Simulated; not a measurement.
Values are calculated unless marked as measured or tabulated.
All-electron atom: Gd II in [Xe] 4f7 5d1 6s1. Level of theory: scalar-relativistic Kohn-Sham, BLYP, spin-unpolarised, spherical densities, point nucleus (a radial shooting solver on a logarithmic mesh with Libxc functionals).

Local quantities along the radius. ELF = 1/(1 + alpha^2) is the electron localisation function; alpha = (tau - tau_W)/tau_unif compares the Pauli kinetic energy density with that of the uniform gas; 4 pi r^2 rho is in e/bohr; s = |grad rho|/(2 (3 pi^2)^(1/3) rho^(4/3)) is the reduced gradient. tau is taken from the large components.

r (bohr)	ELF	alpha	4 pi r^2 rho	s
0.001462	0.999	0.02496	7.619	0.7079
0.001997	0.999	0.02703	12.34	0.6322
0.00275	0.999	0.03083	19.72	0.5823
0.003756	0.999	0.03726	30.08	0.5563
0.005132	0.998	0.04866	43.75	0.5507
0.007011	0.995	0.07022	59.72	0.5656
0.009578	0.987	0.1150	74.90	0.6023
0.01309	0.954	0.2193	84.33	0.6598
0.01788	0.811	0.4822	84.09	0.7175
0.02462	0.469	1.065	77.19	0.6825
0.03363	0.329	1.428	77.34	0.4505
0.04595	0.535	0.9332	94.34	0.2823
0.06277	0.738	0.5956	112.6	0.3481
0.08575	0.630	0.7663	104.4	0.4814
0.1172	0.344	1.381	85.62	0.3927
0.16	0.547	0.9098	94.89	0.2163
0.2204	0.743	0.5888	93.18	0.4074
0.3011	0.358	1.338	53.25	0.6087
0.4114	0.374	1.295	43.66	0.1762
0.562	0.726	0.6137	48.48	0.3316
0.7678	0.500	1.001	28.32	0.6037
1.049	0.320	1.456	14.27	0.5376
1.433	0.594	0.8268	9.340	0.5854
1.973	0.468	1.065	4.150	0.9937
2.696	0.138	2.502	1.366	1.307
3.683	0.173	2.188	0.5498	1.428
5.032	0.263	1.675	0.1785	2.625
6.874	0.070	3.646	0.02465	6.877
9.391	0.002	23.70	0.001010	25.81

On this mesh the ELF has minima near r = 0.034, 0.12, 0.35, 1.0, 3.1 bohr, which separate the shells, and maxima near 0.063 (0.74), 0.22 (0.74), 0.56 (0.73), 1.7 (0.61), 5.0 (0.26).

The run behind this took 0.21 s on one thread of Intel Xeon Platinum 8488C. The host was shared with other jobs, which can slow a run.
